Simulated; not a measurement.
Results of a calculation; reference values are marked as such.
Task: The mean radii <r> (bohr) of the occupied orbitals of an atom or ion are listed with their occupations. Level of theory: scalar-relativistic Kohn-Sham, LB94 model potential, spin-polarised, spherical densities, finite nucleus; Fermi nuclear charge, rms radius of each element as measured or else 0.836 A^(1/3) + 0.57 fm (a radial shooting solver on a logarithmic mesh with Libxc functionals).

| orbital | occ. | <r> |
|---|---|---|
| 1s | 2 | 0.01526 |
| 2s | 2 | 0.06347 |
| 2p | 6 | 0.05783 |
| 3s | 2 | 0.1529 |

Name the element and its charge. Open shells, if any, are filled with parallel spins first.

Result: Z = 85, astatine, charge +73: At73+ in [Ne] 3s2. The 1s radius gives Z: for a bare nucleus <r> = (2 gamma + 1)/(2Z) with gamma = sqrt(1 - (Z/c)^2), 0.01511 bohr for Z = 85, and screening makes it slightly larger (0.01526 here). The occupations add up to 12, and the charge is Z minus that.

The calculation behind this took 0.09 s of wall time on one thread (processor not recorded).
